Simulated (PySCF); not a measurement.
C₃H₂F₂O, SMILES FC1(F)C=CO1.

Coordinates come from a B3LYP-D3(BJ)/def2-SVP optimisation.

Two levels are set side by side: TDA-PBE/def2-SVPD (PySCF) and TDA-ωB97X/def2-SVPD (PySCF). Vertical, same geometry. The lowest singlet is HOMO→LUMO 87 % with PBE and HOMO→LUMO 92 % with the other functional; states are paired by order. Differences are taken from unrounded values.

```
quantity                               TDA-ωB97X
-------------------------------------  ---------
lowest singlet excitation (eV)              6.34
lowest triplet excitation (TDA) (eV)        3.77
first bright state (f over 0.05) (eV)       6.34
its oscillator strength                     0.14
```

Q: What does TDA-PBE give, and how far is it from TDA-ωB97X? (Estimate from the structure and the level; the computed values follow.)

A: 
```tsv
quantity	TDA-PBE	TDA-PBE minus TDA-ωB97X
lowest singlet excitation (eV)	5.81	-0.53
lowest triplet excitation (TDA) (eV)	3.64	-0.13
first bright state (f over 0.05) (eV)	5.81	-0.53
its oscillator strength	0.09	-0.05
```

A lower first singlet is the usual sign of a functional without exact exchange. Differences between two approximate levels are no errors against the true value.

Rough cost on one machine, each run with all the roots and properties that it gave: TDA-ωB97X against TDA-PBE about 4 times.
